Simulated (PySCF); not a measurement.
**A series of derivatives of COC[SiH](C)[SiH3]**

Parent skeleton `[CH3:1][O:2][CH2:3][SiH:4]([CH3:5])[SiH3:6]`; one hydrogen on atom 1 is replaced by X. Hydrogens on one atom are averaged.

Computational details: GIAO PBE0/pcSseg-1 shieldings, geometry from GFN2-xTB, in PySCF (relativity neglected, equivalent nuclei averaged, in vacuum, one conformer).

References, each an isolated molecule treated in the same way: TMS for $^{13}$C (σ = 186.93 ppm) and $^{29}$Si (σ = 349.16 ppm) and $^{1}$H (σ = 31.72 ppm); $^{17}$O (σ = 336.08 ppm) against H2O.

Four derivatives gave (δ, ppm):
| compound | C1 | O2 | C3 | Si4 | C5 | Si6 | H(C1) | H(C3) | H(Si4) |
| --- | --- | --- | --- | --- | --- | --- | --- | --- | --- |
| 1 | 109.6 | 76.1 | 62.6 | -41.4 | -5.7 | -117.7 | 5.54 | 3.65 | 4.37 |
| 2 | 93.6 | 32.1 | 61.0 | -42.6 | -6.7 | -122.2 | 5.54 | 3.23 | 4.47 |
| 3 | 75.2 | 43.1 | 65.2 | -34.6 | -4.8 | -116.1 | 3.51 | 3.32 | 4.47 |
| 4 | 82.8 | 41.5 | 65.2 | -34.6 | -4.9 | -116.5 | 3.37 | 3.34 | 4.48 |

Their substituents are C2H5, CH3, F, N=CH2. Which is which?

Answers

1: X = F (C[Si@H]([SiH3])COCF); 2: X = N=CH2 (C=NCOC[Si@@H](C)[SiH3]); 3: X = CH3 (CCOC[Si@H](C)[SiH3]); 4: X = C2H5 (CCCOC[Si@@H](C)[SiH3]).

Experimental scales use liquid or dissolved standards, which lie at an offset from isolated H2O (liquid H2O: subtract about 36 ppm).

Timing: 4 timed runs behind this (PBE0/pcSseg-1 NMR shielding; inputs of 18 to 24 atoms) took 56 s to 1.8 min of wall time each, on one thread of Arm Neoverse N1. The hosts were shared, so the times are rough.
